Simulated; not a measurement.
Effect of the nuclear size on neutral livermorium, [Rn] 5f14 6d10 7s2 7p4. Method: Dirac Kohn-Sham, exchange-only LDA, spin-unpolarised, spherical densities, finite nucleus; open shells fill j = l - 1/2 first; Fermi nuclear charge, rms radius 6.12 fm; computed with a radial shooting solver on a logarithmic mesh with Libxc functionals. The rms radius is varied about that value; shifts are against it.

rms radius (fm)  total energy shift (eV)  density at nucleus (e/bohr^3)  1s1/2 shift (meV)  2s1/2 shift (meV)  6s1/2 shift (meV)  6p1/2 shift (meV)  7s1/2 shift (meV)  7p1/2 shift (meV)  7p3/2 shift (meV)
5.0695                             -1320                      6.096e+07            -459000            -103000               -570              -95.6              -84.3              -6.79               3.85
5.7981                              -407                      5.315e+07            -141000             -31700               -175              -29.6              -25.9              -2.10               1.19
6.1226                                 0                      5.027e+07              0.000              0.000              0.000              0.000              0.000              0.000              0.000
6.7165                               744                      4.573e+07             259000              57900                320               54.3               47.2               3.86              -2.18
7.1818                              1330                       4.27e+07             461000             103000                569               96.9               84.0               6.90              -3.90

Slopes of the eigenvalues against <r^2> in GHz/fm^2, as finite differences over the two radii next to the reference (eigenvalue slopes, not the field-shift constants of lines): 1s1/2 8420000, 2s1/2 1880000, 6s1/2 10400, 6p1/2 1760, 7s1/2 1540, 7p1/2 125, 7p3/2 -71.0.

Time and hardware: 5 timed runs behind this needed 0.18 s of wall time each, on one thread (processor not recorded).
